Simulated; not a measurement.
Reactions of `[CH3][Cd][SH]`.

Program: an electronic-structure code. Geometries: PBE0-D4/def2-TZVP. ΔE: electronic, gas phase. CCSD(T)/CBS is the MP2 limit (def2-TZVPP, def2-QZVPP) plus CCSD(T) − MP2 in def2-TZVPP, frozen cores. This one scheme is used for every species, atoms too. DFT in def2-TZVPP. B3LYP here is the variant with VWN-RPA as its local correlation; programs differ in this. No spin–orbit coupling; open shells (•) take unrestricted orbitals. Spin–orbit coupling would lower the free atoms: a little for C, S. Elements past krypton have def2 core potentials. Bonds to Cd, Ge are less sure, by a few kJ/mol each and by 10 to 20 or more in all where they break to atoms, as the def2 sets lack core-valence functions. Scalar relativity is left out up to krypton. One conformer a species, not always the lowest.

```json
{"reaction": "`[CH3][Cd][SH]` + NH₃ → `[CH3][Cd][NH2]` + H₂S", "CCSD(T)/CBS(def2) (kJ/mol)": "106"}
{"reaction": "`[CH3][Cd][SH]` + H–F → `[CH3][Cd][F]` + H₂S", "CCSD(T)/CBS(def2) (kJ/mol)": "44"}
{"reaction": "`[CH3][Cd][SH]` + H₂O → `[OH][Cd][SH]` + CH₄", "CCSD(T)/CBS(def2) (kJ/mol)": "-25"}
{"reaction": "`[CH3][Cd][SH]` + NH₃ → `[NH2][Cd][SH]` + CH₄", "CCSD(T)/CBS(def2) (kJ/mol)": "?"}
{"reaction": "`[CH3][Cd][SH]` + H₂S → `[SH][Cd][SH]` + CH₄", "CCSD(T)/CBS(def2) (kJ/mol)": "?"}
{"reaction": "`[CH3][Cd][SH]` + `C[CH](C)[Ge][F]` → `[CH3][Cd][CH](C)C` + `[F][Ge][SH]`", "CCSD(T)/CBS(def2) (kJ/mol)": "19"}
{"reaction": "`[CH3][Cd][SH]` → C• + Cd (atom) + 4 H• + S•", "CCSD(T)/CBS(def2) (kJ/mol)": "2027"}
{"reaction": "`[CH3][Cd][SH]` + `CNC` → `C[N](C)[Cd][SH]` + CH₄", "CCSD(T)/CBS(def2) (kJ/mol)": "2"}
{"reaction": "`[CH3][Cd][SH]` + H₂O → `[CH3][Cd][OH]` + H₂S", "CCSD(T)/CBS(def2) (kJ/mol)": "?"}
{"reaction": "`[CH3][Cd][SH]` + HCl → `[SH][Cd][Cl]` + CH₄", "CCSD(T)/CBS(def2) (kJ/mol)": "-143"}
```

(1) Fill in the missing values. (Estimate.)

Largest T1 diagnostic: 0.015, for `[OH][Cd][SH]`.

## Answers

(1) Computed: `[CH3][Cd][SH]` + NH₃ → `[NH2][Cd][SH]` + CH₄: -9.9 kJ/mol; `[CH3][Cd][SH]` + H₂S → `[SH][Cd][SH]` + CH₄: -113.9 kJ/mol; `[CH3][Cd][SH]` + H₂O → `[CH3][Cd][OH]` + H₂S: +82.7 kJ/mol.

Wall-clock times of runs on species here (2 to 15 atoms): PBE0-D4/def2-TZVPP single point (19 runs), 0.15 to 4.1 s each on 2 to 4 threads, plus one NVIDIA H100 GPU for 2 of the runs; PBE0-D4/def2-TZVP vibrational analysis (18 runs), 0.8 s to 3.3 min each on 2 to 4 threads, plus one NVIDIA H100 GPU for one of the runs. They ran on various AMD EPYC, Arm Neoverse and Intel Xeon processors (where recorded). Some hosts and some GPUs were shared, so the times are rough. The program was a development build.
